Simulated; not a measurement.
Reaction (formal exchange of groups at the Si–C bond): `C=C=C[SiH2]C` + `[F][Al]([F])[SiH3]` → `C[SiH2][Al]([F])[SiH3]` + `C=C=CF`

Gas-phase electronic energies from the program, PBE0-D4/def2-TZVP geometries. CCSD(T)/CBS adds triple-zeta CCSD(T) − MP2 to the extrapolated MP2 energy (def2 sets, frozen cores). DFT in def2-TZVPP. B3LYP here is the variant with VWN-RPA as its local correlation; programs differ in this. Each species was taken in one conformer, which may not be the lowest.

`C=C=C[SiH2]C`:

```xyz
13

C    -1.477    0.464    1.915
C    -1.398    0.149    0.655
C    -1.269   -0.163   -0.601
Si    0.413   -0.336   -1.390
C     1.765   -0.025   -0.145
H    -1.505   -0.301    2.683
H    -1.532    1.500    2.231
H    -2.168   -0.325   -1.193
H     0.509    0.623   -2.527
H     0.530   -1.706   -1.966
H     2.747   -0.127   -0.613
H     1.685    0.982    0.270
H     1.702   -0.736    0.681
```

`[F][Al]([F])[SiH3]`:

Cartesian coordinates in Å:
```
F 2.068 1.202 1.117
Al 0.523 1.125 0.563
F -0.392 2.482 0.715
Si -0.397 -0.889 -0.440
H -1.572 -1.348 0.348
H 0.616 -1.975 -0.477
H -0.847 -0.597 -1.827
```

`C[SiH2][Al]([F])[SiH3]`:

Cartesian coordinates in Å:
```
C 0.517 -0.871 -1.951
Si -0.895 0.292 -1.503
Al -0.895 0.874 0.886
F -2.118 1.853 1.429
Si 0.721 0.136 2.588
H 0.443 -1.809 -1.396
H 1.484 -0.419 -1.718
H 0.500 -1.106 -3.017
H -2.199 -0.340 -1.863
H -0.790 1.542 -2.313
H 2.054 -0.125 1.970
H 0.908 1.122 3.689
H 0.269 -1.149 3.199
```

`C=C=CF`:

```xyz
7

C    -1.224    0.238   -0.459
C    -0.030    0.006   -0.003
C     1.147   -0.225    0.496
F     2.235   -0.403   -0.271
H    -1.911   -0.573   -0.686
H    -1.575    1.251   -0.635
H     1.359   -0.294    1.557
```

Q: Is it downhill or uphill in electronic energy at CCSD(T)/CBS, and by how much? (Best estimate.)

A: Computed: Uphill: ΔE = +311.9 kJ/mol.

Q: What do these levels give: PBE-D4, r2SCAN-D4, B3LYP-D4, ωB97M-V, r2SCAN, PBE0, HF/def2-TZVPP, MP2/def2-TZVPP, SCS-MP2/def2-TZVPP, CCSD/def2-TZVPP, HF/CBS(def2), MP2/CBS(def2)? (An estimate is asked.)

A: Computed: PBE-D4 274.2, r2SCAN-D4 300.9, B3LYP-D4 299.1, ωB97M-V 307.1, r2SCAN 300.3, PBE0 283.3, HF/def2-TZVPP 312.5, MP2/def2-TZVPP 330.2, SCS-MP2/def2-TZVPP 321.2, CCSD/def2-TZVPP 307.1, HF/CBS(def2) 316.3, MP2/CBS(def2) 337.1 kJ/mol.

Largest T1 diagnostic among the species: 0.014.

The D4 term adds +4.4 kJ/mol with B3LYP and +2.2 kJ/mol with PBE0; it sums over pairs of atoms, weighted by their polarisabilities, and B3LYP, whose exchange is more repulsive, gets the larger term. From PBE to PBE0 (25 % exact exchange), in def2-TZVPP and without D4, ΔE moves by +11.9 kJ/mol.

Wall times of runs on species here (7 to 13 atoms): PBE-D4/def2-TZVPP single point (4 runs), 1.8 to 3.6 s each; B3LYP-D4/def2-TZVPP single point (4 runs), 2.3 to 7.5 s each; r2SCAN-D4/def2-TZVPP single point (4 runs), 3.6 to 6.5 s each; wB97M-V/def2-TZVPP single point (4 runs), 7.5 to 17 s each; PBE0-D4/def2-TZVP relaxation (4 runs), 18 s to 2.2 min each; CCSD(T)/def2-TZVPP single point (4 runs), 34 s to 4.3 min each. They ran on 2 to 4 threads of AMD EPYC 7B13 or Arm Neoverse V1 (where recorded). Some hosts were shared, and the program was a development build.
